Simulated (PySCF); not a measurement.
FHSe2. Atoms are numbered in the order given.

```xyz
4

Se     0.5228     0.4307     0.7493
F      1.6261     1.1879    -0.4358
Se    -0.9477    -0.6877    -0.6125
H     -0.1889    -1.9528    -0.7296
```

Coordinates come from a B3LYP-D3(BJ)/def2-TZVP optimisation. Other conformers were not sampled.

Level of theory: HF/def2-TZVPD (PySCF).

Mulliken values depend strongly on the basis, most of all with diffuse functions as here. ESP charges are fitted to the potential on shells at 1.4 to 2.0 van der Waals radii. Atomic charges (e):

```tsv
atom	IAO	meta-Löwdin	Mulliken	ESP fit
Se1	0.50	0.49	0.31	0.17
F2	-0.55	-0.53	-0.39	-0.23
Se3	0.02	0.01	-0.11	-0.06
H4	0.03	0.04	0.19	0.13
```
